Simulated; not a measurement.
System: TiO, charge 0, multiplicity 3. 
Structure (B3LYP-D3(BJ)/def2-TZVP minimum search):
SMILES: [Ti]=[O]
```xyz
2

Ti     0.0000     0.0000    -0.4300
O      0.0000     0.0000     1.1824
```
Charge 0, spin multiplicity 3.

Wanted: vertical electron affinity (to the doublet state of charge -1; a negative value means that the extra electron is unbound and the number depends on the basis; each state is the SCF solution reached for its spin; the UHF <S^2> is 1.27 for the doublet (pure: 0.75); for the doublet T1 is 0.094; for the triplet T1 is 0.046), in eV. Cores are frozen in MP2, double hybrids, RPA and coupled cluster. Open shells: UHF or UKS. Spin-orbit coupling is left out. Frozen are the shells of the preceding noble gas and the d and f shells that filled before the atom's block. Non-relativistic. Anions need diffuse functions: plain sets have none, and the def2-D sets add few, on some elements no p functions. CBS(X,Y): correlation extrapolated as X^-3; Hartree-Fock from the larger set.

```csv
level,program,vertical electron affinity (eV)
HF/def2-TZVPPD,unnamed code,0.44
HF/def2-QZVPPD,unnamed code,0.46
SVWN5/def2-TZVPD,unnamed code,1.13
PBE/def2-TZVPD,unnamed code,0.96
r2SCAN/def2-TZVPD,unnamed code,0.84
B3LYP/def2-TZVPD,unnamed code,1.10
PBE0/def2-TZVPD,unnamed code,0.97
BHLYP/def2-TZVPD,unnamed code,1.03
wB97M-V/def2-TZVPD,unnamed code,1.14
wB97X/def2-TZVPD,unnamed code,1.35
B2PLYP/def2-TZVPD,unnamed code,0.95
MP2/def2-QZVPPD,unnamed code,0.76
"MP2/CBS(def2-TZVPPD,def2-QZVPPD)",unnamed code,0.79
RI-MP2/def2-TZVPPD,unnamed code,0.71
"RI-MP2/CBS(def2-TZVPPD,def2-QZVPPD)",unnamed code,0.79
SCS-MP2/def2-TZVPPD,unnamed code,0.86
CCSD/def2-SVPD,unnamed code,1.03
"CCSD/CBS(def2-TZVPPD,def2-QZVPPD)",unnamed code,1.15
CCSD(T)/def2-SVPD,unnamed code,1.06
"CCSD(T)/CBS(def2-TZVPPD,def2-QZVPPD)",unnamed code,1.20
```
